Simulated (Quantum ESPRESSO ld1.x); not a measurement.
All-electron atom: Yb III in [Xe] 4f14 (the NIST ground configuration). Method: non-relativistic Kohn-Sham, LDA (Slater exchange, Perdew-Zunger correlation), spin-polarised, spherical densities, point nucleus, Latter tail correction; relativity is left out, which matters for an element this heavy; computed with ld1.x of Quantum ESPRESSO 7.5.

X-ray form factor f0, the Fourier transform of the density (f0(0) = 68):

| sin(theta)/lambda (1/angstrom) | f0 (electrons) |
|---|---|
| 0.05 | 67.322 |
| 0.1 | 65.409 |
| 0.15 | 62.573 |
| 0.2 | 59.202 |
| 0.25 | 55.640 |
| 0.3 | 52.131 |
| 0.4 | 45.746 |
| 0.5 | 40.340 |
| 0.6 | 35.744 |
| 0.8 | 28.357 |
| 1 | 23.004 |
| 1.25 | 18.690 |
| 1.5 | 16.065 |
| 2 | 12.542 |

Cost: the calculation behind this took 1.2 s of wall time on one thread (processor not recorded).
